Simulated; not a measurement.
Atom: neodymium atom, Nd (charge 0, quintet).

Total electronic energies in hartree. Frozen core in correlated methods unless marked; unrestricted references for open shells; no spin-orbit coupling. The frozen core is the preceding noble-gas configuration, with the filled d and f shells of earlier blocks. Past Kr the def2 sets carry scalar-relativistic core potentials. CBS(X,Y): correlation extrapolated as X^-3; Hartree-Fock from the larger set. The HF, MP2 and coupled-cluster rows use the nearly spin-pure UHF solution (<S^2> = 6.01). In def2-TZVPP and def2-QZVPP this is a local minimum: a spin-contaminated solution (<S^2> = 6.32 and 6.39) lies lower at the HF level (-559.6497 and -559.6540 Eh) but higher at CCSD(T).

```json
[
 {"level": "HF/def2-SVP", "program": "unnamed code", "energy (Eh)": "-559.63479"},
 {"level": "HF/def2-TZVPP", "program": "unnamed code", "energy (Eh)": "-559.64729"},
 {"level": "HF/def2-QZVPP", "program": "unnamed code", "energy (Eh)": "-559.64988"},
 {"level": "PBE/def2-TZVP", "program": "unnamed code", "energy (Eh)": "-561.31335"},
 {"level": "revPBE/def2-TZVP", "program": "unnamed code", "energy (Eh)": "-561.37893"},
 {"level": "r2SCAN/def2-TZVP", "program": "unnamed code", "energy (Eh)": "-561.38465"},
 {"level": "PBE0/def2-TZVP", "program": "unnamed code", "energy (Eh)": "-561.26961"},
 {"level": "PBE0/def2-QZVPP", "program": "unnamed code", "energy (Eh)": "-561.27395"},
 {"level": "BHLYP/def2-TZVP", "program": "unnamed code", "energy (Eh)": "-561.13313"},
 {"level": "r2SCANh/def2-TZVP", "program": "unnamed code", "energy (Eh)": "-561.35601"},
 {"level": "r2SCAN0/def2-TZVP", "program": "unnamed code", "energy (Eh)": "-561.31365"},
 {"level": "CAM-B3LYP/def2-TZVP", "program": "unnamed code", "energy (Eh)": "-561.29552"},
 {"level": "wB97X/def2-TZVP", "program": "unnamed code", "energy (Eh)": "-561.32106"},
 {"level": "B2GP-PLYP/def2-TZVP", "program": "unnamed code", "energy (Eh)": "-560.62501"},
 {"level": "PBE-QIDH/def2-TZVP", "program": "unnamed code", "energy (Eh)": "-560.71394"},
 {"level": "RPA@PBE/def2-TZVPP", "program": "unnamed code", "energy (Eh)": "-559.81063"},
 {"level": "MP2/def2-TZVPP", "program": "unnamed code", "energy (Eh)": "-559.70900"},
 {"level": "MP2/CBS(def2-TZVPP,def2-QZVPP)", "program": "unnamed code", "energy (Eh)": "-559.7192"},
 {"level": "SCS-MP2/def2-QZVPP", "program": "unnamed code", "energy (Eh)": "-559.69145"},
 {"level": "CCSD/def2-TZVPP", "program": "unnamed code", "energy (Eh)": "-559.72730"},
 {"level": "CCSD/CBS(def2-TZVPP,def2-QZVPP)", "program": "unnamed code", "energy (Eh)": "-559.7361"},
 {"level": "CCSD(T)/def2-SVP", "program": "unnamed code", "energy (Eh)": "-559.70004"},
 {"level": "CCSD(T)/CBS(def2-TZVPP,def2-QZVPP)", "program": "unnamed code", "energy (Eh)": "-559.7400"}
]
```

Totals of different functionals don't rank their quality; only differences between species are comparable.

The program is a code for electronic structure.
